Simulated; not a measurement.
# Nudged elastic band run: CH₉NOSi

input.yaml

```yaml
crystal:
  periodic: [false, false, false]
  atoms:
    - { symbol: Si, position_ang: [-0.127524, 2.100968, 0.259171] }
    - { symbol: "N", position_ang: [-0.622398, 0.459953, 0.589372] }
    - { symbol: H, position_ang: [1.347846, 2.187904, 0.454915] }
    - { symbol: H, position_ang: [-0.556662, 2.347713, -1.158954] }
    - { symbol: O, position_ang: [-0.715562, 3.313917, 1.279278] }
    - { symbol: H, position_ang: [0.47756, -1.810705, -0.525968] }
    - { symbol: C, position_ang: [0.842361, -2.798263, -0.869069] }
    - { symbol: H, position_ang: [-1.511561, 0.092643, 0.240089] }
    - { symbol: H, position_ang: [-0.362877, -0.000376, 1.466998] }
    - { symbol: H, position_ang: [-1.671126, 3.497504, 1.220212] }
    - { symbol: H, position_ang: [1.661043, -3.143114, -0.208086] }
    - { symbol: H, position_ang: [1.222345, -2.712501, -1.905053] }
    - { symbol: H, position_ang: [0.016357, -3.535541, -0.843004] }
basis:
  gaussian: { orbitals: def2-SVP }
hamiltonian:
  xc: blyp
neb:
  order_check: false
  images: 5
  f_tol: 0.05
  max_iterations: 60
  initial_path: linear
  final_atoms:
    - { symbol: Si, position_ang: [1.04332646, 0.58505353, -0.79476418] }
    - { symbol: "N", position_ang: [-2.53871304, 0.36343701, 1.76005331] }
    - { symbol: H, position_ang: [2.32089044, 1.36176307, -0.87315096] }
    - { symbol: H, position_ang: [0.08895616, 1.08987182, -1.8499619] }
    - { symbol: O, position_ang: [0.43522597, 0.873357, 0.75176483] }
    - { symbol: H, position_ang: [-1.97710106, -0.49132707, 1.85944828] }
    - { symbol: C, position_ang: [1.39259227, -1.24786855, -1.12858683] }
    - { symbol: H, position_ang: [-2.63299313, 0.58581397, 0.76140041] }
    - { symbol: H, position_ang: [-2.03966871, 1.13505233, 2.21967474] }
    - { symbol: H, position_ang: [-0.5046786, 0.6415329, 0.91028598] }
    - { symbol: H, position_ang: [2.09807912, -1.66374974, -0.37977764] }
    - { symbol: H, position_ang: [1.84817141, -1.37427928, -2.13418581] }
    - { symbol: H, position_ang: [0.46571471, -1.85855501, -1.1022992] }
```

Run as:

```bash
$ dft run input.yaml --threads 2 --pin off --max-ram 3072MiB --backend cpu --events-out ev --progress --plain --runs-dir out
```

Output, in part (warnings, iteration lines, the closing report on the highest movable image, with atoms numbered from 0):

```
NEB end point (image 0): max|allowed force component| = 1.905e-2 eV/Å (the criterion of neb.relax_end_points is 1.000e-2)
NEB end point (image 6): max|allowed force component| = 2.330e-2 eV/Å (the criterion of neb.relax_end_points is 1.000e-2)
NEB iter   1: max|band force component| = 1.969e1 eV/Å  barrier→ = 12.5936 eV  barrier← = 11.9795 eV  Δτ_max = 0.2000 Å  (231 SCF iters)
NEB iter   2: max|band force component| = 7.485e0 eV/Å  barrier→ = 8.2851 eV  barrier← = 7.6710 eV  Δτ_max = 0.2000 Å  (184 SCF iters)
NEB iter   3: max|band force component| = 8.421e0 eV/Å  barrier→ = 5.8058 eV  barrier← = 5.1917 eV  Δτ_max = 0.1023 Å  (183 SCF iters)
NEB iter   4: max|band force component| = 4.731e0 eV/Å  barrier→ = 4.7904 eV  barrier← = 4.1763 eV  Δτ_max = 0.2000 Å  (147 SCF iters)
NEB iter   5: max|band force component| = 2.773e0 eV/Å  barrier→ = 3.6808 eV  barrier← = 3.0667 eV  Δτ_max = 0.2000 Å  (166 SCF iters)
NEB iter   6: max|band force component| = 2.094e0 eV/Å  barrier→ = 3.1003 eV  barrier← = 2.4863 eV  Δτ_max = 0.2000 Å  (158 SCF iters)
NEB iter   7: max|band force component| = 1.883e0 eV/Å  barrier→ = 2.6711 eV  barrier← = 2.0571 eV  Δτ_max = 0.2000 Å  (157 SCF iters)
NEB iter   8: max|band force component| = 8.957e-1 eV/Å  barrier→ = 2.3600 eV  barrier← = 1.7460 eV  Δτ_max = 0.2000 Å  (149 SCF iters)
NEB iter   9: max|band force component| = 6.946e-1 eV/Å  barrier→ = 2.3459 eV  barrier← = 1.7318 eV  Δτ_max = 0.2000 Å  (144 SCF iters)
NEB iter  10: max|band force component| = 5.360e-1 eV/Å  barrier→ = 2.2094 eV  barrier← = 1.5953 eV  Δτ_max = 0.1978 Å  (142 SCF iters)
NEB iter  11: max|band force component| = 8.120e-1 eV/Å  barrier→ = 2.2320 eV  barrier← = 1.6179 eV  Δτ_max = 0.1010 Å  (143 SCF iters)
NEB iter  12: max|band force component| = 5.457e-1 eV/Å  barrier→ = 2.1398 eV  barrier← = 1.5258 eV  CI = image 3  Δτ_max = 0.1003 Å  (144 SCF iters)
NEB iter  13: max|band force component| = 9.749e-1 eV/Å  barrier→ = 2.2880 eV  barrier← = 1.6739 eV  CI = image 3  Δτ_max = 0.0500 Å  (144 SCF iters)
NEB iter  14: max|band force component| = 1.034e0 eV/Å  barrier→ = 2.2991 eV  barrier← = 1.6850 eV  CI = image 3  Δτ_max = 0.0997 Å  (146 SCF iters)
NEB iter  15: max|band force component| = 1.156e0 eV/Å  barrier→ = 2.3473 eV  barrier← = 1.7332 eV  CI = image 3  Δτ_max = 0.2000 Å  (143 SCF iters)
NEB iter  16: max|band force component| = 8.619e-1 eV/Å  barrier→ = 2.4443 eV  barrier← = 1.8302 eV  CI = image 3  Δτ_max = 0.2000 Å  (144 SCF iters)
NEB iter  17: max|band force component| = 7.653e-1 eV/Å  barrier→ = 2.6622 eV  barrier← = 2.0481 eV  CI = image 3  Δτ_max = 0.2000 Å  (145 SCF iters)
NEB iter  18: max|band force component| = 1.491e0 eV/Å  barrier→ = 2.8372 eV  barrier← = 2.2231 eV  CI = image 3  Δτ_max = 0.0991 Å  (143 SCF iters)
NEB iter  19: max|band force component| = 1.016e0 eV/Å  barrier→ = 2.7931 eV  barrier← = 2.1790 eV  CI = image 3  Δτ_max = 0.0946 Å  (148 SCF iters)
NEB iter  20: max|band force component| = 9.933e-1 eV/Å  barrier→ = 2.7590 eV  barrier← = 2.1449 eV  CI = image 3  Δτ_max = 0.0576 Å  (148 SCF iters)
NEB iter  21: max|band force component| = 5.578e-1 eV/Å  barrier→ = 2.7301 eV  barrier← = 2.1161 eV  CI = image 3  Δτ_max = 0.1005 Å  (143 SCF iters)
NEB iter  22: max|band force component| = 3.564e-1 eV/Å  barrier→ = 2.7106 eV  barrier← = 2.0965 eV  CI = image 3  Δτ_max = 0.0556 Å  (149 SCF iters)
NEB iter  23: max|band force component| = 1.627e-1 eV/Å  barrier→ = 2.6990 eV  barrier← = 2.0849 eV  CI = image 3  Δτ_max = 0.0869 Å  (148 SCF iters)
NEB iter  24: max|band force component| = 8.325e-2 eV/Å  barrier→ = 2.6903 eV  barrier← = 2.0763 eV  CI = image 3  Δτ_max = 0.0820 Å  (148 SCF iters)
NEB iter  25: max|band force component| = 1.124e-1 eV/Å  barrier→ = 2.6889 eV  barrier← = 2.0748 eV  CI = image 3  Δτ_max = 0.0412 Å  (148 SCF iters)
NEB iter  26: max|band force component| = 6.097e-2 eV/Å  barrier→ = 2.6878 eV  barrier← = 2.0737 eV  CI = image 3  Δτ_max = 0.0412 Å  (149 SCF iters)
NEB iter  27: max|band force component| = 6.098e-2 eV/Å  barrier→ = 2.6875 eV  barrier← = 2.0734 eV  CI = image 3  Δτ_max = 0.0411 Å  (148 SCF iters)
NEB iter  28: max|band force component| = 2.743e-2 eV/Å  barrier→ = 2.6870 eV  barrier← = 2.0729 eV  CI = image 3  Δτ_max = 0.0000 Å  (293 SCF iters)
Total energy: -12589.26844440 eV, -462.6470820190 hartree
Atom 0 at     0.287981     0.845337    -0.043617 Å, force    -0.025202     0.027801    -0.020758 eV/Å
Atom 1 at    -0.968825    -0.208103     0.995408 Å, force     0.010361    -0.002868     0.006682 eV/Å
Atom 2 at     1.649514     0.705083     0.545497 Å, force    -0.007195    -0.015461    -0.008211 eV/Å
Atom 3 at    -0.138948     1.027014    -1.473969 Å, force    -0.002664     0.015746     0.006876 eV/Å
Atom 4 at    -0.047914     2.408089     0.595022 Å, force     0.009362    -0.001820     0.018033 eV/Å
Atom 5 at    -0.375221    -1.007485     0.362704 Å, force    -0.012422     0.009968    -0.001052 eV/Å
Atom 6 at     0.649026    -1.374391    -0.788654 Å, force     0.002951    -0.028176     0.017444 eV/Å
Atom 7 at    -1.967272    -0.110732     0.759830 Å, force     0.004720    -0.003242    -0.004130 eV/Å
Atom 8 at    -0.859491    -0.162060     2.019926 Å, force    -0.000651    -0.005716    -0.001790 eV/Å
Atom 9 at    -0.746015     2.898679     0.123704 Å, force     0.002039    -0.009236    -0.016867 eV/Å
Atom 10 at     1.118719    -2.183075    -0.178691 Å, force     0.006451    -0.003769    -0.008802 eV/Å
Atom 11 at     1.469646    -0.980463    -1.426933 Å, force     0.009633     0.001892    -0.000990 eV/Å
Atom 12 at    -0.071398    -1.857792    -1.490325 Å, force     0.002618     0.014881     0.013564 eV/Å
Dipole moment:    -0.680709    -0.008466     0.278761 e Å
```

It converged. Neighbouring images differ by up to 2.6 eV, so the band resolves the path poorly. The order of the stationary point at the top wasn't checked. The orbitals stay closed-shell, which can raise the energy where a bond breaks towards radicals; this wasn't checked here.

Final band (atoms are numbered from 1 in the order of the input):

```
image  path coordinate (Å)  energy (eV)  Si1–N2 (Å)  H6–C7 (Å)  Si1–C7 (Å)
    0                 0.00         0.00        1.75       1.11        5.12
    1                 1.90         0.02        1.74       1.11        4.48
    2                 3.80         0.10        1.74       1.11        3.56
    3                 5.69         2.69        1.94       1.58        2.37
    4                 7.93         1.13        2.98       2.32        1.94
    5                10.17         0.64        4.23       3.23        1.90
    6                12.41         0.61        4.41       4.57        1.90
```

Run time: 2.8 min on 2 threads of Intel(R) Xeon(R) Platinum 8488C (Sapphire Rapids), on a shared host, peak memory 0.16 GiB.
